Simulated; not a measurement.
Nudged elastic band run: CH4Cl2Sn

input.yaml

```yaml
crystal:
  periodic: [false, false, false]
  atoms:
    - { symbol: Sn, position_ang: [0.32178, -0.062864, -0.011145] }
    - { symbol: Cl, position_ang: [0.615902, -0.184906, 2.353028] }
    - { symbol: H, position_ang: [1.895164, 0.152295, -0.69753] }
    - { symbol: Cl, position_ang: [-0.901237, 1.935475, -0.461902] }
    - { symbol: C, position_ang: [-0.900378, -1.744945, -0.625375] }
    - { symbol: H, position_ang: [-1.439368, -2.120235, 0.264691] }
    - { symbol: H, position_ang: [-1.61911, -1.394307, -1.389968] }
    - { symbol: H, position_ang: [-0.250652, -2.539213, -1.041399] }
basis:
  gaussian: { orbitals: def2-SVP }
hamiltonian:
  xc: revpbe
neb:
  order_check: false
  images: 7
  f_tol: 0.05
  max_iterations: 60
  final_atoms:
    - { symbol: Sn, position_ang: [0.67581927, -0.31483707, -1.29047847] }
    - { symbol: Cl, position_ang: [1.5007298, -0.21362353, 1.55188742] }
    - { symbol: H, position_ang: [0.62568884, 0.76652262, 1.21220804] }
    - { symbol: Cl, position_ang: [-0.52070688, 1.66774568, -0.22656392] }
    - { symbol: C, position_ang: [-0.93095993, -1.77655877, -0.768089] }
    - { symbol: H, position_ang: [-1.48971281, -1.45856128, 0.13353591] }
    - { symbol: H, position_ang: [-1.64269533, -1.84471902, -1.62019278] }
    - { symbol: H, position_ang: [-0.49606196, -2.78466864, -0.60190721] }
  initial_path:
    images:
      - { positions_ang: [[0.32178, -0.062864, -0.011145], [0.615902, -0.184906, 2.353028], [1.895164, 0.152295, -0.69753], [-0.901237, 1.935475, -0.461902], [-0.900378, -1.744945, -0.625375], [-1.439368, -2.120235, 0.264691], [-1.61911, -1.394307, -1.389968], [-0.250652, -2.539213, -1.041399]] }
      - { positions_ang: [[0.24187701, -0.04742849, -0.0080918], [0.84107417, -0.14078881, 2.29644832], [1.90098543, 0.11240046, -0.4471838], [-0.95760671, 1.94408743, -0.54624859], [-0.92914574, -1.74659279, -0.64842368], [-1.45877469, -2.15588346, 0.23113994], [-1.65793024, -1.4096233, -1.41036652], [-0.25837822, -2.51487104, -1.07687387]] }
      - { positions_ang: [[0.16197402, -0.03199298, -0.0050386], [1.06624633, -0.09667163, 2.23986863], [1.90680685, 0.07250593, -0.1968376], [-1.01397642, 1.95269987, -0.63059517], [-0.95791348, -1.74824058, -0.67147236], [-1.47818138, -2.19153192, 0.19758888], [-1.69675049, -1.42493961, -1.43076503], [-0.26610445, -2.49052907, -1.11234875]] }
      - { positions_ang: [[0.08207103, -0.01655747, -0.0019854], [1.2914185, -0.05255444, 2.18328895], [1.91262828, 0.03261139, 0.0535086], [-1.07034613, 1.9613123, -0.71494176], [-0.98668121, -1.74988837, -0.69452104], [-1.49758807, -2.22718039, 0.16403782], [-1.73557073, -1.44025591, -1.45116355], [-0.27383067, -2.46618711, -1.14782362]] }
      - { positions_ang: [[0.00216803, -0.00112196, 0.0010678], [1.51659067, -0.00843725, 2.12670926], [1.91844971, -0.00728315, 0.30385479], [-1.12671583, 1.96992474, -0.79928834], [-1.01544895, -1.75153617, -0.71756972], [-1.51699476, -2.26282885, 0.13048676], [-1.77439097, -1.45557221, -1.47156206], [-0.28155689, -2.44184515, -1.1832985]] }
      - { positions_ang: [[0.17058084, -0.07955074, -0.32181877], [1.51262545, -0.05973382, 1.9830038], [1.59525949, 0.18616829, 0.5309431], [-0.9752136, 1.89437997, -0.65610723], [-0.9943267, -1.75779182, -0.73019954], [-1.51017427, -2.06176196, 0.13124905], [-1.74146706, -1.55285892, -1.50871974], [-0.33518316, -2.52755102, -1.03795068]] }
      - { positions_ang: [[0.33899365, -0.15797952, -0.64470534], [1.50866023, -0.11103039, 1.83929834], [1.27206927, 0.37961974, 0.75803142], [-0.82371136, 1.81883521, -0.51292613], [-0.97320444, -1.76404747, -0.74282936], [-1.50335378, -1.86069506, 0.13201133], [-1.70854315, -1.65014562, -1.54587742], [-0.38880943, -2.61325689, -0.89260285]] }
      - { positions_ang: [[0.50740646, -0.23640829, -0.9675919], [1.50469502, -0.16232696, 1.69559288], [0.94887906, 0.57307118, 0.98511973], [-0.67220912, 1.74329044, -0.36974502], [-0.95208218, -1.77030312, -0.75545918], [-1.4965333, -1.65962817, 0.13277362], [-1.67561924, -1.74743232, -1.5830351], [-0.44243569, -2.69896277, -0.74725503]] }
      - { positions_ang: [[0.67581927, -0.31483707, -1.29047847], [1.5007298, -0.21362353, 1.55188742], [0.62568884, 0.76652262, 1.21220804], [-0.52070688, 1.66774568, -0.22656392], [-0.93095993, -1.77655877, -0.768089], [-1.48971281, -1.45856128, 0.13353591], [-1.64269533, -1.84471902, -1.62019278], [-0.49606196, -2.78466864, -0.60190721]] }
```

Launched with:

```bash
$ dft run input.yaml --threads 2 --pin off --max-ram 3072MiB --backend cpu --events-out ev --progress --plain --runs-dir out
```

Output, in part (warnings, iteration lines, the closing report on the highest movable image, with atoms numbered from 0):

```
NEB end point (image 0): max|allowed force component| = 8.350e-3 eV/Å (the criterion of neb.relax_end_points is 1.000e-2)
NEB end point (image 8): max|allowed force component| = 2.511e-2 eV/Å (the criterion of neb.relax_end_points is 1.000e-2)
NEB iter   1: max|band force component| = 6.085e0 eV/Å  barrier→ = 2.8535 eV  barrier← = 2.2782 eV  Δτ_max = 0.1987 Å  (255 SCF iters)
NEB iter   2: max|band force component| = 2.226e0 eV/Å  barrier→ = 1.7973 eV  barrier← = 1.2220 eV  Δτ_max = 0.2000 Å  (223 SCF iters)
NEB iter   3: max|band force component| = 1.413e0 eV/Å  barrier→ = 1.8252 eV  barrier← = 1.2499 eV  Δτ_max = 0.2000 Å  (220 SCF iters)
NEB iter   4: max|band force component| = 1.309e0 eV/Å  barrier→ = 1.5332 eV  barrier← = 0.9579 eV  Δτ_max = 0.2000 Å  (220 SCF iters)
NEB iter   5: max|band force component| = 1.495e0 eV/Å  barrier→ = 1.4869 eV  barrier← = 0.9116 eV  Δτ_max = 0.1001 Å  (213 SCF iters)
NEB iter   6: max|band force component| = 1.707e0 eV/Å  barrier→ = 1.5295 eV  barrier← = 0.9542 eV  Δτ_max = 0.0501 Å  (198 SCF iters)
NEB iter   7: max|band force component| = 7.395e-1 eV/Å  barrier→ = 1.5099 eV  barrier← = 0.9346 eV  Δτ_max = 0.1026 Å  (196 SCF iters)
NEB iter   8: max|band force component| = 1.585e0 eV/Å  barrier→ = 1.5254 eV  barrier← = 0.9501 eV  Δτ_max = 0.0499 Å  (200 SCF iters)
NEB iter   9: max|band force component| = 6.574e-1 eV/Å  barrier→ = 1.5071 eV  barrier← = 0.9318 eV  Δτ_max = 0.0993 Å  (198 SCF iters)
NEB iter  10: max|band force component| = 7.791e-1 eV/Å  barrier→ = 1.4306 eV  barrier← = 0.8553 eV  CI = image 3  Δτ_max = 0.1996 Å  (197 SCF iters)
NEB iter  11: max|band force component| = 1.375e-1 eV/Å  barrier→ = 1.5206 eV  barrier← = 0.9453 eV  CI = image 3  Δτ_max = 0.1962 Å  (209 SCF iters)
NEB iter  12: max|band force component| = 2.116e-1 eV/Å  barrier→ = 1.5211 eV  barrier← = 0.9458 eV  CI = image 3  Δτ_max = 0.1006 Å  (198 SCF iters)
NEB iter  13: max|band force component| = 6.675e-2 eV/Å  barrier→ = 1.5206 eV  barrier← = 0.9453 eV  CI = image 3  Δτ_max = 0.1929 Å  (193 SCF iters)
NEB iter  14: max|band force component| = 8.493e-2 eV/Å  barrier→ = 1.5203 eV  barrier← = 0.9450 eV  CI = image 3  Δτ_max = 0.0443 Å  (202 SCF iters)
NEB iter  15: max|band force component| = 6.767e-2 eV/Å  barrier→ = 1.5203 eV  barrier← = 0.9450 eV  CI = image 3  Δτ_max = 0.0400 Å  (194 SCF iters)
NEB iter  16: max|band force component| = 4.652e-2 eV/Å  barrier→ = 1.5202 eV  barrier← = 0.9449 eV  CI = image 3  Δτ_max = 0.0000 Å  (393 SCF iters)
Total energy: -31967.33327979 eV, -1174.7778297956 hartree
Atom 0 at     0.317569     0.024896    -0.528195 Å, force    -0.007445    -0.000188    -0.003857 eV/Å
Atom 1 at     1.280226    -0.292391     1.961793 Å, force     0.002695    -0.000950     0.002628 eV/Å
Atom 2 at     1.888458     0.252508     0.334394 Å, force     0.002162     0.001919     0.000971 eV/Å
Atom 3 at    -1.249934     1.845737    -0.392993 Å, force     0.001701    -0.000901     0.000233 eV/Å
Atom 4 at    -0.971619    -1.740012    -0.728474 Å, force     0.012005    -0.005752     0.000366 eV/Å
Atom 5 at    -1.621971    -1.767135     0.167082 Å, force    -0.005890     0.001326    -0.003961 eV/Å
Atom 6 at    -1.582251    -1.636000    -1.645618 Å, force    -0.002440     0.001427     0.002250 eV/Å
Atom 7 at    -0.338377    -2.646303    -0.777589 Å, force    -0.002787     0.003119     0.001369 eV/Å
Dipole moment:     0.061218    -0.476018    -0.554912 e Å
```

The forces met the threshold. A vibrational analysis at the climbing image gives one clearly imaginary mode, 815i cm⁻¹: a first-order saddle point. The orbitals stay closed-shell, which can raise the energy where a bond breaks towards radicals; this wasn't checked here.

Final band (atoms are numbered from 1 in the order of the input):

```json
{"image": "0", "path coordinate (Å)": "0.00", "energy (eV)": "0.00", "Sn1–H3 (Å)": "1.73", "Cl2–H3 (Å)": "3.33"}
{"image": "1", "path coordinate (Å)": "0.66", "energy (eV)": "0.02", "Sn1–H3 (Å)": "1.72", "Cl2–H3 (Å)": "3.20"}
{"image": "2", "path coordinate (Å)": "1.33", "energy (eV)": "0.64", "Sn1–H3 (Å)": "1.70", "Cl2–H3 (Å)": "2.53"}
{"image": "3", "path coordinate (Å)": "1.99", "energy (eV)": "1.52", "Sn1–H3 (Å)": "1.81", "Cl2–H3 (Å)": "1.82"}
{"image": "4", "path coordinate (Å)": "2.78", "energy (eV)": "0.89", "Sn1–H3 (Å)": "2.57", "Cl2–H3 (Å)": "1.32"}
{"image": "5", "path coordinate (Å)": "3.56", "energy (eV)": "0.77", "Sn1–H3 (Å)": "3.42", "Cl2–H3 (Å)": "1.30"}
{"image": "6", "path coordinate (Å)": "4.35", "energy (eV)": "0.75", "Sn1–H3 (Å)": "3.48", "Cl2–H3 (Å)": "1.30"}
{"image": "7", "path coordinate (Å)": "5.13", "energy (eV)": "0.67", "Sn1–H3 (Å)": "3.19", "Cl2–H3 (Å)": "1.31"}
{"image": "8", "path coordinate (Å)": "5.92", "energy (eV)": "0.58", "Sn1–H3 (Å)": "2.73", "Cl2–H3 (Å)": "1.36"}
```

Run time: 2.9 min on 2 threads of Arm Neoverse V2 (shared host), peak memory 0.14 GiB.
